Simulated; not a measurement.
Results of a calculation; reference values are marked as such.
Fm25+, 75 electrons, occupied as [Xe] 4f14 5d7 (the NIST ground configuration). Code: a radial shooting solver on a logarithmic mesh with Libxc functionals. Model: scalar-relativistic Kohn-Sham, SCAN, spin-unpolarised, spherical densities, finite nucleus; meta-GGA in the generalised Kohn-Sham scheme; Fermi nuclear charge, rms radius 5.89 fm (estimated from 0.836 A^(1/3) + 0.57 fm).

Local quantities along the radius. ELF = 1/(1 + alpha^2) is the electron localisation function; alpha = (tau - tau_W)/tau_unif compares the Pauli kinetic energy density with that of the uniform gas; 4 pi r^2 rho is in e/bohr; -r V(r) is the screened charge that the Kohn-Sham potential presents (atomic units). tau is taken from the large components.

r (bohr)     ELF    alpha  4 pi r^2 rho  -r V(r)
0.0007472  1.000  0.01691         24.39    99.53
0.000973   1.000  0.01945         33.58    99.36
0.001267   0.999  0.02300         45.51    99.15
0.00165    0.999  0.02813         60.50    98.87
0.002148   0.999  0.03589         78.47    98.51
0.002797   0.998  0.04827         98.62    98.05
0.003642   0.995  0.06928         119.0    97.45
0.004743   0.989   0.1076         136.6    96.71
0.006176   0.967   0.1833         147.3    95.78
0.008042   0.895   0.3421         148.0    94.65
0.01047    0.691   0.6686         139.6    93.17
0.01363    0.420    1.175         130.1    91.58
0.0179     0.341    1.391         133.3    89.01
0.0233     0.499    1.002         157.5    86.24
0.03035    0.705   0.6463         190.3    83.29
0.03951    0.735   0.6007         201.0    79.59
0.05145    0.529   0.9428         177.6    74.93
0.067      0.349    1.365         159.7    70.19
0.08724    0.543   0.9167         182.3    64.73
0.1136     0.704   0.6488         194.3    59.08
0.1479     0.472    1.057         148.9    52.56
0.1926     0.346    1.374         125.1    46.57
0.2508     0.670   0.7023         145.5    40.95
0.3266     0.658   0.7205         114.6    35.71
0.4286     0.325    1.440         59.30    31.52
0.5582     0.539   0.9240         43.65    28.81
0.7268     0.722   0.6200         27.78    27.22
0.9464     0.406    1.210         7.821    27.63
1.232      0.036    5.192        0.7801    25.31
1.605      0.000    50.74       0.02186    25.12
2.089      0.000     1397     0.0001224    25.02

On this mesh the ELF has minima near r = 0.018, 0.067, 0.17, 0.43 bohr, which separate the shells, and maxima near 0.034 (0.75), 0.11 (0.70), 0.29 (0.72), 0.73 (0.72).

Time and hardware: the run behind this took 0.17 s of wall time on one thread of Arm Neoverse N1. The host was shared with other jobs, which can slow a run.
